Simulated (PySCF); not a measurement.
In(H)(Cl)2(NH3) (Cl2H4InN), SMILES N.[Cl][InH][Cl] (of its parts, which are bonded in the computed structure), neutral, multiplicity 1. Atoms are numbered in the order given.

```xyz
8

In     0.5404     0.0324     0.0000
H      2.2362     0.3368     0.0000
Cl    -0.6163    -0.6747     1.9802
Cl    -0.6163    -0.6747    -1.9802
N     -0.7019     2.0245     0.0000
H     -1.3030     1.9509     0.8345
H     -0.2438     2.9451     0.0000
H     -1.3030     1.9509    -0.8345
```
Charge 0, spin multiplicity 1.

The structure is a stationary point at PBE-D3(BJ)/def2-SVP. The structure was generated by enumeration; whether it is a known compound was not checked. The def2 effective core potentials stand for the cores of In; spin–orbit coupling is left out.

Level of theory: PBE-D3(BJ)/def2-SVP (PySCF 2.14.0).

Frequencies are harmonic and unscaled.

```csv
mode,ν (cm⁻¹),IR (km/mol),moving atoms (share of kinetic energy)
1,78,2.5,"N 45 %, Cl 24 %, H 24 %"
2,95,9.3,"Cl 73 %, In 13 %, N 10 %"
3,103,10.1,"Cl 39 %, In 26 %, N 22 %, H 14 %"
4,161,0.0,H 98 %
5,303,23.2,"N 47 %, Cl 23 %, In 16 %, H 14 %"
6,338,74.5,"Cl 69 %, In 27 %"
7,338,9.7,"Cl 61 %, N 20 %, In 14 %"
8,409,31.6,H 94 %
9,452,44.4,H 94 %
10,558,77.9,"H 86 %, N 13 %"
11,571,79.0,"H 84 %, N 15 %"
12,1097,167.7,"H 83 %, N 17 %"
13,1553,21.3,H 95 %
14,1580,14.6,H 95 %
15,1780,129.2,H 99 %
16,3364,9.4,H 98 %
17,3490,50.2,"H 92 %, N 8 %"
18,3519,41.2,"H 92 %, N 8 %"
```
